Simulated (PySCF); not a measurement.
Species: `FC(F)=C(F)CN[SiH3]`. The columns A, B, C and D hold Mulliken, IAO, Hirshfeld and ESP-fitted charges (e) of one PBE0/pcSseg-1 density (PySCF), in a shuffled order. Coordinates in Å (PBE0-D3(BJ)/def2-SVP); the density's dipole moment is (-0.14, 1.10, 0.93) D.

```
atom       x       y       z       A       B       C       D
  F1   2.979   0.595   0.874  -0.138  -0.242  -0.236  -0.060
  C2   2.488  -0.270   0.014  +0.343  +0.498  +0.540  +0.139
  F3   3.345  -1.215  -0.275  -0.130  -0.229  -0.228  -0.062
  C4   1.262  -0.167  -0.497  -0.047  +0.166  +0.076  +0.030
  F5   0.845  -1.105  -1.356  -0.110  -0.260  -0.264  -0.071
  C6   0.253   0.884  -0.173  -0.053  -0.160  +0.002  -0.032
  N7  -0.923   0.389   0.503  -0.678  -0.666  -0.674  -0.243
 Si8  -2.241  -0.425  -0.289  +0.459  +0.723  +0.615  +0.336
  H9   0.742   1.677   0.414  +0.103  +0.160  +0.139  +0.048
 H10  -0.059   1.349  -1.125  +0.144  +0.157  +0.148  +0.049
 H11  -0.757   0.173   1.481  +0.383  +0.257  +0.199  +0.116
 H12  -2.405   0.237  -1.618  -0.070  -0.124  -0.108  -0.076
 H13  -3.467  -0.247   0.547  -0.107  -0.129  -0.107  -0.081
 H14  -2.067  -1.897  -0.516  -0.100  -0.149  -0.104  -0.091
```

Task: Which column most likely holds the ESP-fitted charges?

Result: A. Σ q r misses the density's dipole by 0.08 D (A), 0.61 D (D), 1.50 D (C), 1.68 D (B). Charges fitted to the outside potential are the only set here that is tied to the molecule's multipoles.

Task: And the Hirshfeld charges?

Result: D. The mean sizes are 0.102 e (D), 0.205 e (A), 0.246 e (C), 0.280 e (B), and Hirshfeld charges are commonly the smallest of these schemes.

As computed, A = ESP-fitted, B = IAO, C = Mulliken, D = Hirshfeld. Hydrogens on carbon: ESP-fitted +0.10 to +0.14, IAO +0.16 to +0.16, Mulliken +0.14 to +0.15, Hirshfeld +0.05 to +0.05 e.

The ESP scheme fits charges at the nuclei, held to the total charge, to the electrostatic potential on points at 1.4 to 2.0 times the van der Waals radii. The IAO scheme projects the occupied orbitals on a minimal set of polarised atomic orbitals and counts the electrons in each atom's part of it.

One conformer (not necessarily the lowest) at the PBE0-D3(BJ)/def2-SVP geometry, without solvent, vibrations or thermal averaging.

Shape of the structure used: `[F:1][C:2]([F:3])=[C:4]([F:5])[CH2:6][NH:7][SiH3:8]`: C2–C4–C6–N7 -114°, C4–C6–N7–Si8 -79°.

Timing: the PBE0/pcSseg-1 NMR shielding run behind this (14 atoms in its input) took 41 s of wall time on one thread of Arm Neoverse N1, with a peak memory of 0.8 GiB. The host was shared, so the time is rough.
